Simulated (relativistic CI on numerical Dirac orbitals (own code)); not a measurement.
Radial Dirac CI calculation of Th³⁶⁺.

Command:

```sh
python run_levels.py task.json out
```

Input:

```
atom Th  Z=90  charge=36  electrons=54
nucleus A=232  rms_radius_fm=5.7848
hamiltonian dirac-coulomb  breit=on  qed=on  c_scale=1
orbitals kli  potential=per-configuration
slater_scale 1
correlation none
mixing on
grid step=0.0125 r_max=4
scf mixing=0.4 start=green max_iterations=150 tolerance=1e-10 node_fill=0.05
configurations
  [Kr] 4d10 4f8
end
```

Output:

```
SCF 1: [Kr] 4d10 4f8
 iter      energy (Ha)   residual   last orbital (Ha)
    1    -25405.352611   8.45e+00   -112.55603
    2    -25707.635910   4.44e+00    -82.43301
    3    -25812.377504   4.04e-01    -56.33033
    4    -25813.669348   2.58e-01    -57.94626
    5    -25813.951559   1.96e-02    -56.52204
    6    -25813.952028   1.02e-03    -56.42264
    7    -25813.952233   2.75e-04    -56.41766
    8    -25813.952267   3.69e-06    -56.41929
    9    -25813.952269   7.52e-06    -56.41933
   10    -25813.952268   1.11e-08    -56.41928
   11    -25813.952268   2.47e-09    -56.41928
   12    -25813.952268   9.44e-12    -56.41928
orbital energies (Ha): 3d5/2 -168.4254  4s -92.0281  4p1/2 -86.5489  4p3/2 -78.4067  4d3/2 -69.6379  4d5/2 -68.0517  4f5/2 -56.8660  4f7/2 -56.4193
configuration averages (Ha): Dirac-Coulomb, Breit, QED
  4f8                         -25813.952268   34.260972   24.231272
levels: no., configuration, term, J, E (cm-1), weight
   1 4f8                    7F   6                0.0  0.40
   2 4f8                    5D   4            15975.3  0.31
   3 4f8                    5D   2            47203.5  0.24
   4 4f8                    7F   5            53698.5  0.60
   5 4f8                    7F   3            67190.3  0.45
   6 4f8                    7F   6            74432.6  0.28
   7 4f8                    7F   0            74985.7  0.33
   8 4f8                    7F   1            83907.3  0.47
   9 4f8                    3H   4            98297.9  0.20
  10 4f8                    5L   10          102277.6  0.44
  11 4f8                    3I   7           107918.3  0.24
  12 4f8                    3K   8           119810.1  0.30
  13 4f8                    5H   5           120170.9  0.23
  14 4f8                    5L   9           125319.7  0.33
lowest total energy -25756.982918 Ha
end: converged
```

Against the reference input this run has: SCF tolerance 1e-10. The reference run ends at -25756.982918 Ha with Breit and QED terms. The change (SCF tolerance 1e-10) leaves the energy and the levels as they were.
